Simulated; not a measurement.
Reactions of `C[CH]([AlH2])[SiH2]F`.

Isolated molecules relaxed with PBE0-D4/def2-TZVP; ΔE leaves out vibrations. CCSD(T)/CBS adds triple-zeta CCSD(T) − MP2 to the extrapolated MP2 energy (def2 sets, frozen cores). This one scheme is used for every species. Functionals use def2-TZVPP. For Br, Ge, Se outer-core shells are correlated without core-valence functions, which leaves a few kJ/mol of doubt a bond. Scalar relativity is left out up to krypton. Each species was taken in one conformer, which may not be the lowest. Close contacts that the SMILES don't draw, and that count in the energies: F···Al 2.07 Å in `C[CH]([AlH2])[SiH2]F`; O···Al 2.06 Å in `C[CH]([AlH2])OC=O`.

```json
{"reaction": "`C[CH]([AlH2])[SiH2]F` + `O[SiH]1C=N1` → `CO[SiH]1C=N1` + `F[SiH2][CH2][AlH2]`", "PBE-D4 (eV)": "0.57", "CCSD/CBS(def2) (eV)": "0.54", "r2SCAN-D4 (eV)": "0.56", "PBE0-D4 (eV)": "0.57"}
{"reaction": "`C[CH]([AlH2])[SiH2]F` + `O[SiH](O)O` → `O[SiH](O)O[SiH2]F` + `C[CH2][AlH2]`", "PBE-D4 (eV)": "-0.81", "CCSD/CBS(def2) (eV)": "-1.05", "r2SCAN-D4 (eV)": "-0.93", "PBE0-D4 (eV)": "-0.88"}
{"reaction": "`C[CH]([AlH2])[SiH2]F` + `N#C[SiH2]Cl` → `N#C[SiH](Cl)[SiH2]F` + `C[CH2][AlH2]`", "PBE-D4 (eV)": "0.34", "CCSD/CBS(def2) (eV)": "0.46", "r2SCAN-D4 (eV)": "0.46", "PBE0-D4 (eV)": "0.38"}
{"reaction": "`C[CH]([AlH2])[SiH2]F` + `OCS` → `OC(S)[SiH2]F` + `C[CH2][AlH2]`", "PBE-D4 (eV)": "0.29", "CCSD/CBS(def2) (eV)": "0.31", "r2SCAN-D4 (eV)": "0.32", "PBE0-D4 (eV)": "0.32"}
{"reaction": "`C[CH]([AlH2])[SiH2]F` + `O=CO` → `C[CH]([AlH2])OC=O` + `F[SiH3]`", "PBE-D4 (eV)": "1.17", "CCSD/CBS(def2) (eV)": "1.13", "r2SCAN-D4 (eV)": "1.14", "PBE0-D4 (eV)": "1.22"}
{"reaction": "`C[CH]([AlH2])[SiH2]F` + `B[SeH]` → `B[Se][SiH2]F` + `C[CH2][AlH2]`", "PBE-D4 (eV)": "-0.24", "CCSD/CBS(def2) (eV)": "-0.30", "r2SCAN-D4 (eV)": "-0.22", "PBE0-D4 (eV)": "-0.26"}
{"reaction": "`C[CH]([AlH2])[SiH2]F` + HBr → `[AlH2][Br]` + `CC[SiH2]F`", "PBE-D4 (eV)": "-1.45", "CCSD/CBS(def2) (eV)": "-1.63", "r2SCAN-D4 (eV)": "-1.54", "PBE0-D4 (eV)": "-1.53"}
{"reaction": "`C[CH]([AlH2])[SiH2]F` + CH₃OH → `C[CH]([AlH2])CO` + `F[SiH3]`", "PBE-D4 (eV)": "0.74", "CCSD/CBS(def2) (eV)": "0.66", "r2SCAN-D4 (eV)": "0.76", "PBE0-D4 (eV)": "0.73"}
{"reaction": "`C[CH]([AlH2])[SiH2]F` + `N=C[SiH3]` → `[AlH2]/[N]=C\\[SiH3]` + `CC[SiH2]F`", "PBE-D4 (eV)": "-0.68", "CCSD/CBS(def2) (eV)": "-0.69", "r2SCAN-D4 (eV)": "-0.72", "PBE0-D4 (eV)": "-0.66"}
{"reaction": "`C[CH]([AlH2])[SiH2]F` + `C=[CH][GeH3]` → `C=[C]([AlH2])[GeH3]` + `CC[SiH2]F`", "PBE-D4 (eV)": "0.08", "CCSD/CBS(def2) (eV)": "0.02", "r2SCAN-D4 (eV)": "0.08", "PBE0-D4 (eV)": "0.06"}
```

(1) Give the CCSD(T)/CBS values in the same order. (Estimate.)

Largest T1 diagnostic: 0.016, for `O=CO`.

## Answers

(1) The calculation gave: 0.57, -0.99, 0.48, 0.32, 1.13, -0.27, -1.57, 0.69, -0.66, 0.04 eV.

Wall-clock times of runs on species here (2 to 14 atoms): PBE-D4/def2-TZVPP single point (25 runs), 0.55 to 3.8 s each on 2 to 4 threads; PBE0-D4/def2-TZVPP single point (25 runs), 0.5 to 4.3 s each on 2 to 4 threads; r2SCAN-D4/def2-TZVPP single point (25 runs), 1.1 to 8 s each on 2 to 4 threads; PBE0-D4/def2-TZVP relaxation (25 runs), 2.5 s to 1.7 min each on 2 to 4 threads, plus one NVIDIA H100 GPU for one of the runs; CCSD(T)/def2-TZVPP single point (25 runs), 0.89 s to 16 min each on 2 to 4 threads, plus one NVIDIA H100 GPU for one of the runs; PBE0-D4/def2-TZVP vibrational analysis (19 runs), 3.5 s to 2.9 min each on 2 to 4 threads, plus one NVIDIA H100 GPU for one of the runs. They ran on various AMD EPYC, Arm Neoverse and Intel Xeon processors (where recorded). Some hosts and some GPUs were shared, so the times are rough. The program was a development build.
